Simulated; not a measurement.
Reactions of `OB1[SiH2]C1[SiH3]`.

Computed with an electronic-structure code on PBE0-D4/def2-TZVP structures; ΔE is electronic, products minus reactants. CCSD(T)/CBS adds triple-zeta CCSD(T) − MP2 to the extrapolated MP2 energy (def2 sets, frozen cores). This one scheme is used for every species, atoms too. DFT in def2-TZVPP. B3LYP here is the variant with VWN-RPA as its local correlation; programs differ in this. No spin–orbit coupling; open shells (•) take unrestricted orbitals. Spin–orbit coupling would lower the free atoms: a little for B, C, O, Si. Each species was taken in one conformer, which may not be the lowest.

```csv
reaction,CCSD(T)/CBS(def2) (kJ/mol)
`OB1[SiH2]C1[SiH3]` + H₂ → `[SiH3]C1B[SiH2]1` + H₂O,104
`OB1[SiH2]C1[SiH3]` → `B1C[SiH2][SiH2]O1`,-232
`OB1[SiH2]C1[SiH3]` → B• + C• + 7 H• + O• + 2 Si•,?
`OB1[SiH2]C1[SiH3]` + CH₄ → `CC1[SiH2]B1O` + SiH₄,88
```

(1) Fill in the missing values. (An estimate is asked.)

Largest T1 diagnostic: 0.014, for `[SiH3]C1B[SiH2]1`.

Results:

(1) Computed: `OB1[SiH2]C1[SiH3]` → B• + C• + 7 H• + O• + 2 Si•: +4198.2 kJ/mol.

Wall-clock times of runs on species here (2 to 12 atoms): PBE0-D4/def2-TZVPP single point (8 runs), 0.05 to 6 s each; CCSD(T)/def2-TZVPP single point (8 runs), 0.1 s to 11 min each. They ran on 2 to 4 threads of Arm Neoverse V1 or Arm Neoverse V2 (where recorded). Some hosts were shared, so the times are rough. The program was a development build.
